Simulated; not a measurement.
**Molecular dynamics of AlSi₄₀H₁₆Cl₇**

Input file:

```yaml
crystal:
  lattice:
    - [7.67918, 0.0, 0.0]
    - [0.0, 15.358359, 0.0]
    - [0.0, 0.0, 20.219735]
  atoms:
    - { symbol: H, position: [0.409392, 0.0, 0.0494566] }
    - { symbol: H, position: [0.090608, 0.0, 0.0494566] }
    - { symbol: H, position: [0.909392, 0.0, 0.0494566] }
    - { symbol: H, position: [0.590608, 0.0, 0.0494566] }
    - { symbol: H, position: [0.409392, 0.25, 0.0494566] }
    - { symbol: H, position: [0.090608, 0.25, 0.0494566] }
    - { symbol: H, position: [0.909392, 0.25, 0.0494566] }
    - { symbol: H, position: [0.590608, 0.25, 0.0494566] }
    - { symbol: H, position: [0.409392, 0.5, 0.0494566] }
    - { symbol: H, position: [0.090608, 0.5, 0.0494566] }
    - { symbol: H, position: [0.909392, 0.5, 0.0494566] }
    - { symbol: H, position: [0.590608, 0.5, 0.0494566] }
    - { symbol: H, position: [0.409392, 0.75, 0.0494566] }
    - { symbol: H, position: [0.090608, 0.75, 0.0494566] }
    - { symbol: H, position: [0.909392, 0.75, 0.0494566] }
    - { symbol: H, position: [0.590608, 0.75, 0.0494566] }
    - { symbol: Si, position: [0.25, 0.0, 0.0922613] }
    - { symbol: Si, position: [0.75, 0.0, 0.0922613] }
    - { symbol: Si, position: [0.25, 0.25, 0.0922613] }
    - { symbol: Si, position: [0.75, 0.25, 0.0922613] }
    - { symbol: Si, position: [0.25, 0.5, 0.0922613] }
    - { symbol: Si, position: [0.75, 0.5, 0.0922613] }
    - { symbol: Si, position: [0.25, 0.75, 0.0922613] }
    - { symbol: Si, position: [0.75, 0.75, 0.0922613] }
    - { symbol: Si, position: [0.24441133, 0.12498659, 0.15610974] }
    - { symbol: Si, position: [0.74852359, 0.12524916, 0.15584171] }
    - { symbol: Si, position: [0.25018865, 0.37479324, 0.16161023] }
    - { symbol: Si, position: [0.75022653, 0.37488404, 0.16216866] }
    - { symbol: Si, position: [0.25037317, 0.62498837, 0.15560742] }
    - { symbol: Si, position: [0.75027897, 0.62481141, 0.15568213] }
    - { symbol: Si, position: [0.24951211, 0.87473628, 0.16120953] }
    - { symbol: Si, position: [0.7513849, 0.87526144, 0.16108174] }
    - { symbol: Si, position: [-0.00451591, 0.12241477, 0.22170879] }
    - { symbol: Si, position: [0.49720235, 0.12635325, 0.21775052] }
    - { symbol: Si, position: [0.00133455, 0.37363417, 0.23067586] }
    - { symbol: Si, position: [0.49916427, 0.3744632, 0.23050277] }
    - { symbol: Si, position: [0.00053406, 0.62400196, 0.21930308] }
    - { symbol: Si, position: [0.50028089, 0.62465584, 0.21937776] }
    - { symbol: Si, position: [0.00016447, 0.8758051, 0.23014129] }
    - { symbol: Si, position: [0.50102572, 0.87554603, 0.22814949] }
    - { symbol: Si, position: [0.0096644, 0.00380053, 0.29570558] }
    - { symbol: Si, position: [0.49518837, 0.00699292, 0.28763036] }
    - { symbol: Si, position: [0.0016487, 0.24231794, 0.29282954] }
    - { symbol: Si, position: [0.49826575, 0.2431082, 0.29201821] }
    - { symbol: Si, position: [0.00262136, 0.50528892, 0.29229758] }
    - { symbol: Si, position: [0.49916232, 0.50582063, 0.29218307] }
    - { symbol: Si, position: [-0.00088887, 0.74431769, 0.29037609] }
    - { symbol: Si, position: [0.50227867, 0.74523632, 0.29033499] }
    - { symbol: Si, position: [0.25839122, 0.03935522, 0.3576513] }
    - { symbol: Si, position: [0.74596684, 0.04481247, 0.34610279] }
    - { symbol: Si, position: [0.25097245, 0.19648383, 0.3510687] }
    - { symbol: Si, position: [0.74959572, 0.20267616, 0.34990978] }
    - { symbol: Si, position: [0.2509634, 0.54920788, 0.35217949] }
    - { symbol: Si, position: [0.75083371, 0.54488455, 0.35029631] }
    - { symbol: Si, position: [0.25113751, 0.70793049, 0.34878015] }
    - { symbol: Si, position: [0.75069072, 0.70278916, 0.35016508] }
    - { symbol: Cl, position: [0.68297065, 0.00070325, 0.44689522] }
    - { symbol: Cl, position: [0.2504631, 0.24594069, 0.4478443] }
    - { symbol: Cl, position: [0.74767593, 0.24189065, 0.44848781] }
    - { symbol: Cl, position: [0.25019181, 0.509106, 0.45027819] }
    - { symbol: Cl, position: [0.74973204, 0.49899657, 0.44692727] }
    - { symbol: Cl, position: [0.25482136, 0.7672224, 0.4428523] }
    - { symbol: Cl, position: [0.75247045, 0.74490463, 0.44811927] }
    - { symbol: Al, position: [0.34173741, 0.98426969, 0.4795845] }
basis:
  ecutwfc: 420.0
kpoints:
  mp_grid: { grid: [1, 1, 1] }
hamiltonian:
  xc: pbe
  pseudopotentials: { kind: paw, paw: { folder: soft_1 } }
scf:
  occupations: { method: fermi_dirac, width: 0.02 }
  lower_state_search: "off"
md:
  timestep: 0.5
  n_steps: 230
  ensemble: nve
  temperature: 1400.0
  initial_velocities: maxwell_boltzmann
  seed: 613915
  constraints:
    - { sites: [0, 1, 2, 3, 4, 5, 6, 7, 8, 9, 10, 11, 12, 13, 14, 15, 16, 17, 18, 19, 20, 21, 22, 23] }
```

Command:

```bash
$ dft run input.yaml --threads 4 --pin off --max-ram 10240MiB --backend cpu --events-out ev --progress --plain --runs-dir out
```

It starts from a relaxed structure.

Output, in part (step lines):

```
md step     0: t =     0.00 fs  T =  1400.0 K  F+E_penalty+E_count = -33774.45446063 eV  E_kin = 7.238560 eV  conserved = -33767.21590069 eV  (12 SCF iters)
md step     1: t =     0.50 fs  T =  1398.8 K  F+E_penalty+E_count = -33774.44845432 eV  E_kin = 7.232548 eV  conserved = -33767.21590656 eV  (7 SCF iters)
md step     2: t =     1.00 fs  T =  1395.3 K  F+E_penalty+E_count = -33774.43011513 eV  E_kin = 7.214208 eV  conserved = -33767.21590758 eV  (8 SCF iters)
md step     3: t =     1.50 fs  T =  1389.4 K  F+E_penalty+E_count = -33774.39947481 eV  E_kin = 7.183572 eV  conserved = -33767.21590310 eV  (7 SCF iters)
md step     4: t =     2.00 fs  T =  1381.1 K  F+E_penalty+E_count = -33774.35664498 eV  E_kin = 7.140752 eV  conserved = -33767.21589313 eV  (7 SCF iters)
md step     5: t =     2.50 fs  T =  1370.5 K  F+E_penalty+E_count = -33774.30181756 eV  E_kin = 7.085940 eV  conserved = -33767.21587732 eV  (2 SCF iters)
md step     6: t =     3.00 fs  T =  1357.6 K  F+E_penalty+E_count = -33774.23526519 eV  E_kin = 7.019408 eV  conserved = -33767.21585698 eV  (3 SCF iters)
md step     7: t =     3.50 fs  T =  1342.5 K  F+E_penalty+E_count = -33774.15734107 eV  E_kin = 6.941510 eV  conserved = -33767.21583109 eV  (2 SCF iters)
[... lines left out ...]
```

The steps, from the saved trajectory:

```tsv
time (fs)	T (K)	potential energy less start (eV)	conserved less start (meV/atom)
0	1400	0.000	0.00
3.5	1343	0.297	0.00
7	1184	1.115	0.01
10.5	972	2.211	0.01
14	773	3.241	0.02
17.5	646	3.902	0.02
21	611	4.081	0.02
24.5	650	3.877	0.01
28	721	3.510	0.01
31.5	783	3.193	0.01
35	808	3.063	0.01
38.5	789	3.161	0.01
42	732	3.452	0.01
45.5	654	3.856	0.01
49	574	4.272	0.01
52.5	510	4.604	0.02
56	475	4.783	0.02
59.5	472	4.797	0.01
63	494	4.685	0.01
66.5	529	4.503	0.01
70	568	4.304	0.01
73.5	602	4.127	0.01
77	628	3.991	0.01
80.5	646	3.902	0.01
84	654	3.857	0.01
87.5	655	3.854	0.01
91	648	3.890	0.01
94.5	635	3.954	0.01
98	621	4.029	0.01
101.5	608	4.097	0.01
105	599	4.140	0.01
108.5	601	4.134	0.01
112	616	4.056	0.01
```

All steps were run. The conserved energy stayed within 0.022 meV per atom of its start (net change 0.013 meV per atom), so the integration is sound. Over the second half the temperature averaged 0.43 of the 1400 K drawn at the start: a run that starts near a minimum puts about half its kinetic energy into the potential. A run of 0.12 ps of so small a system gives no equilibrium averages. Limits of this set-up: coarse k mesh, thin slab, slab without dipole correction, a typed lattice constant that wasn't relaxed here.

Mean squared displacements from the first frame to the last: H 0.00 Å², Si 0.05 Å², Cl 0.38 Å², Al 0.01 Å².

Last frame:

```xyz
64
Lattice="7.6792 0.0000 0.0000 0.0000 15.3584 0.0000 0.0000 0.0000 20.2197" Properties=species:S:1:pos:R:3
H 3.144 0.000 1.000
H 0.696 0.000 1.000
H 6.983 0.000 1.000
H 4.535 0.000 1.000
H 3.144 3.840 1.000
H 0.696 3.840 1.000
H 6.983 3.840 1.000
H 4.535 3.840 1.000
H 3.144 7.679 1.000
H 0.696 7.679 1.000
H 6.983 7.679 1.000
H 4.535 7.679 1.000
H 3.144 11.519 1.000
H 0.696 11.519 1.000
H 6.983 11.519 1.000
H 4.535 11.519 1.000
Si 1.920 0.000 1.865
Si 5.759 0.000 1.865
Si 1.920 3.840 1.865
Si 5.759 3.840 1.865
Si 1.920 7.679 1.865
Si 5.759 7.679 1.865
Si 1.920 11.519 1.865
Si 5.759 11.519 1.865
Si 1.580 1.917 3.116
Si 5.540 1.949 3.092
Si 2.003 5.662 3.254
Si 5.943 5.721 3.315
Si 2.265 9.487 3.150
Si 6.049 9.769 3.220
Si 1.953 13.501 3.162
Si 5.747 13.533 3.269
Si -0.336 1.789 4.616
Si 3.555 2.140 4.372
Si 0.100 5.792 4.852
Si 3.930 5.756 4.560
Si 0.298 9.458 4.467
Si 4.068 9.717 4.387
Si 0.095 13.603 4.547
Si 3.830 13.516 4.647
Si 0.016 0.041 6.016
Si 3.837 0.250 5.718
Si 0.328 3.679 5.837
Si 3.921 3.882 5.889
Si -0.217 7.749 6.062
Si 3.602 7.902 5.671
Si 0.099 11.549 5.698
Si 3.838 11.491 5.930
Si 2.032 0.635 7.239
Si 5.826 0.886 6.787
Si 2.220 2.939 6.907
Si 6.077 3.243 6.809
Si 1.800 8.588 7.207
Si 5.420 8.379 6.885
Si 1.968 11.115 7.208
Si 5.864 10.719 7.021
Cl 5.240 -0.078 8.771
Cl 1.645 3.772 8.778
Cl 5.646 4.572 8.383
Cl 2.285 7.536 8.829
Cl 5.915 7.803 8.733
Cl 1.851 12.466 8.973
Cl 6.224 11.696 8.855
Al 2.684 15.068 9.665
```

Time of the run: 18 min on 4 threads of Arm Neoverse V1 (shared host), peak memory 1.9 GiB.
